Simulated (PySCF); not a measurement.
## Working with the constants of EsH

UHF-SCS-MP2 constants of EsH, quintet, about 10.9 electrons in the 5f shell (Mulliken), real f orbitals that mix terms (basis Es cc-pVDZ-X2C, H cc-pVDZ-DK; spin-free X2C with a Gaussian nucleus; PySCF 2.14; masses 252.0830 and 1.0078 u):

* ωe: 1249.6 cm⁻¹
* ωexe: 17.9 cm⁻¹
* Be: 3.9334 cm⁻¹
* αe: 0.0843 cm⁻¹
* D (centrifugal): 0.000156 cm⁻¹

Give the vibrational terms G(v) and spacings up to v = 6.

G(v) = ωe(v+½) − ωexe(v+½)².

| v | G(v) (cm⁻¹) | G(v) − G(v−1) | Bv (cm⁻¹) |
| --- | --- | --- | --- |
| 0 | 620 |  | 3.891 |
| 1 | 1834 | 1214 | 3.807 |
| 2 | 3012 | 1178 | 3.723 |
| 3 | 4154 | 1142 | 3.638 |
| 4 | 5261 | 1106 | 3.554 |
| 5 | 6331 | 1071 | 3.470 |
| 6 | 7366 | 1035 | 3.385 |

Correlated steps freeze 34 core orbitals. Spin–orbit coupling is left out, which matters for elements this heavy, above all for dissociation energies. With d or f electrons several states lie close, and the lowest PBE0 determinant need not be the measured ground state.
